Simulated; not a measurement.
The numbers below are computed, except where a source is named.
The zirconium ion Zr37+, configuration [He] 2s1.

Level of theory: scalar-relativistic Kohn-Sham, OLYP, spin-polarised, spherical densities, point nucleus; open shells are filled with parallel spins first (spin-orbit coupling, left out, can overturn this in heavy ions) (a radial shooting solver on a logarithmic mesh with Libxc functionals).

Energy parts (Ry):
part                       energy
total                 -3598.55252
kinetic                3755.79382
electron-nucleus      -7437.21360
Hartree                 141.88257
exchange-correlation    -59.01532

Orbitals (lengths in bohr, moments of r in powers of bohr; r(max) is where P^2 peaks):
orbital  occ.  eigenvalue (Ry)     <r^2>   r(max)
1s up       1        -1549.333  0.001824  0.02408
1s down     1        -1548.722  0.001825  0.02409
2s up       1        -374.3523   0.02646   0.1304

The highest occupied level is 2s up at -5093.3 eV. Spin moment in Bohr magnetons: 1. The density falls to 0.001 e/bohr^3 at r = 0.48 bohr.

Run time: the calculation behind this needed 0.05 s of wall time on one thread (processor not recorded).
